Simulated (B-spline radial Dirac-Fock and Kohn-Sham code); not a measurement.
# Magnetic form factor of the 5d shell of Fm²⁶⁺

System: Fm²⁶⁺, configuration [Xe] 4f14 5d6.

The run's input, task.json:

```json
{"items": [{
  "Z": 100,
  "q": 26,
  "cfg": [[1, 0, 2], [2, 0, 2], [2, 1, 6], [3, 0, 2], [3, 1, 6], [3, 2, 10], [4, 0, 2], [4, 1, 6], [4, 2, 10], [4, 3, 14], [5, 0, 2], [5, 1, 6], [5, 2, 6]],
  "A": 257,
  "rrms": 5.8852,
  "do": ["scatter"],
  "s": [0.0, 0.06, 0.07, 0.09, 0.11, 0.14, 0.17, 0.21, 0.27, 0.33, 0.4, 0.5, 0.62, 0.76, 0.94, 1.16, 1.43, 1.77, 2.18, 2.69, 3.32, 4.1, 5.06],
  "pz": [0, 0.1, 0.14, 0.21, 0.3, 0.44, 0.63, 0.92, 1.3, 1.9, 2.8, 4.0, 5.8, 8.4, 12.0, 18.0, 25.0, 37.0, 53.0, 77.0, 110.0],
  "hv_scatter": [1000, 2000, 5000, 8047.8, 10000, 50000, 200000, 500000]
}]}
```

Launch: `python xray_run.py task.json out`

These are calculated numbers from a B-spline atomic structure program; the model is configuration-average Dirac-Fock orbitals. ⟨j_K⟩ is the integral of the 5d radial density with the spherical Bessel function j_K(4πsr), s = sin θ/λ.

```
s (Å⁻¹)     ⟨j0⟩    ⟨j2⟩    ⟨j4⟩
      0   1.0000  0.0000  0.0000
   0.06   0.9870  0.0052  0.0000
   0.07   0.9823  0.0070  0.0000
   0.09   0.9709  0.0116  0.0000
   0.11   0.9568  0.0171  0.0001
   0.14   0.9308  0.0273  0.0003
   0.17   0.8994  0.0395  0.0006
   0.21   0.8500  0.0583  0.0013
   0.27   0.7625  0.0905  0.0033
   0.33   0.6635  0.1250  0.0069
    0.4   0.5410  0.1643  0.0136
    0.5   0.3686  0.2109  0.0284
   0.62   0.1909  0.2413  0.0533
   0.76   0.0488  0.2356  0.0869
   0.94  -0.0276  0.1774  0.1226
   1.16  -0.0151  0.0822  0.1345
   1.43   0.0374  0.0049  0.1009
```

Radial moments of the shell: ⟨r²⟩ = 0.4932, ⟨r⁴⟩ = 0.3390, ⟨r⁶⟩ = 0.2982 in powers of bohr.
